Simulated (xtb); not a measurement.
BiF₂ (SMILES [F][Bi+][F]), charge +1, singlet, geometry from GFN2-xTB (such geometries of metal compounds can be far from the true shape), atoms displaced at random by about 0.05 Å a coordinate.

Input for xtb:
```
$ xtb mol.xyz --gfn 2 --chrg 1 --opt --json

# file mol.xyz
3

Bi     0.24053467     0.08931334     0.08991798
F     -1.09033143     0.52970700    -1.35597438
F     -0.87854232    -1.43091493     0.35814971
```

Q: What does this run give for the HOMO-LUMO gap, total energy at the end of the optimisation?

A: 
```yaml
HOMO-LUMO gap: 2.59 eV
total_energy_at_the_end_of_the_optimisation: -11.351696 Ha
```
